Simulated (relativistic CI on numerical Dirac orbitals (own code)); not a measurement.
Radial Dirac CI calculation of Tm II.

Command:

```sh
python run_levels.py task.json out
```

Input:

```
atom Tm  Z=69  charge=1  electrons=68
nucleus A=169  rms_radius_fm=5.2256
hamiltonian dirac-coulomb  breit=on  qed=on  c_scale=1
orbitals kli  potential=per-configuration
slater_scale 1
correlation none
mixing on
grid step=0.02 r_max=129.7
scf mixing=0.4 start=green max_iterations=150 tolerance=2e-08 node_fill=0.05
configurations
  [Xe] 4f13 6s
  [Xe] 4f12 6s2
  [Xe] 4f12 5d 6s
end
```

Output:

```
SCF 1: [Xe] 4f13 6s
 iter      energy (Ha)   residual   last orbital (Ha)
    1    -13549.389298   3.02e+00     -0.70736
    2    -13573.072253   5.30e-01     -0.47669
    3    -13573.821899   2.93e-01     -0.44225
    4    -13573.988510   3.17e-01     -0.40770
    5    -13573.988342   3.17e-01     -0.40761
    6    -13573.982567   3.25e-01     -0.40958
    7    -13573.979124   3.31e-01     -0.40876
    8    -13573.962725   3.34e-01     -0.43577
    9    -13574.046603   2.10e-01     -0.79285
   10    -13574.036614   1.24e-01     -0.63566
   11    -13574.044665   1.16e-01     -0.61821
   12    -13574.043788   4.24e-02     -0.48258
   13    -13574.044894   2.19e-02     -0.44380
   14    -13574.044416   3.87e-03     -0.41650
   15    -13574.044559   6.48e-04     -0.41113
   16    -13574.044582   7.53e-04     -0.41116
   17    -13574.044563   5.41e-05     -0.41004
   18    -13574.044570   6.87e-06     -0.41006
   19    -13574.044571   2.27e-06     -0.41006
   20    -13574.044571   1.36e-07     -0.41006
   21    -13574.044571   1.12e-07     -0.41006
   22    -13574.044571   2.21e-08     -0.41006
   23    -13574.044571   1.33e-08     -0.41006
SCF 2: [Xe] 4f12 6s2
 iter      energy (Ha)   residual   last orbital (Ha)
    1    -13553.843640   2.66e+00     -0.70736
    2    -13573.142643   5.53e-01     -0.50025
    3    -13573.835084   2.67e-01     -0.46890
    4    -13574.049994   7.00e-02     -0.45666
    5    -13574.032617   5.42e-02     -0.45470
      ... 8 steps not shown
SCF 3: [Xe] 4f12 5d 6s
 iter      energy (Ha)   residual   last orbital (Ha)
    1    -13552.818073   2.75e+00     -0.70736
    2    -13573.105155   5.46e-01     -0.48566
    3    -13573.783650   2.81e-01     -0.48959
    4    -13573.985291   1.15e-01     -0.49589
    5    -13574.000986   3.19e-02     -0.49995
    6    -13574.010259   2.09e-02     -0.50252
    7    -13574.009061   1.27e-02     -0.50276
    8    -13574.006934   3.97e-04     -0.50328
    9    -13574.006937   3.22e-04     -0.50331
   10    -13574.006994   4.69e-06     -0.50333
   11    -13574.006994   2.05e-06     -0.50333
   12    -13574.006994   1.32e-07     -0.50333
   13    -13574.006994   2.11e-08     -0.50333
   14    -13574.006994   4.11e-09     -0.50333
orbital energies (Ha): 4d3/2 -6.8370  4d5/2 -6.5285  5s -2.2741  5p1/2 -1.4522  5p3/2 -1.2425  4f5/2 -0.4805  4f7/2 -0.4367  6s -0.4101
configuration averages (Ha): Dirac-Coulomb, Breit, QED
  4f13 6s                     -13574.044571   13.448028    9.073508
  4f12 6s2                    -13574.045347   13.451838    9.074696
  4f12 6s 5d                  -13574.006994   13.451384    9.074153
levels: no., configuration, term, J, E (cm-1), weight
   1 4f12 6s 5d             5F   5                0.0  0.90
   2 4f12 6s2               3H   6              242.2  0.99
   3 4f12 6s 5d             5F   4             2487.1  0.55
   4 4f12 6s 5d             5K   9             3210.2  0.99
   5 4f12 6s 5d             5K   8             3225.7  0.58
   6 4f12 6s 5d             5G   6             3289.1  0.90
   7 4f12 6s 5d             3K   7             3528.2  0.47
   8 4f12 6s 5d             5G   5             5549.8  0.46
   9 4f12 6s 5d             5F   3             5947.7  0.43
  10 4f12 6s 5d             5H   7             6163.9  0.60
  11 4f12 6s 5d             5I   8             6756.4  0.86
  12 4f12 6s 5d             3H   6             6813.5  0.22
  13 4f12 6s2               3F   4             6895.3  0.52
  14 4f12 6s 5d             3I   7             7687.5  0.34
lowest total energy -13551.612547 Ha
end: converged
```

Against the reference input this run has: grid step 0.02. The reference run ends at -13551.612743 Ha with Breit and QED terms.

With so few configurations and no correlation the model can put configurations in the wrong order; the tabulated ground configuration is [Xe] 4f13 6s. Terms and fine structure of an open d or f shell near neutrality can be off by tens of per cent either way.
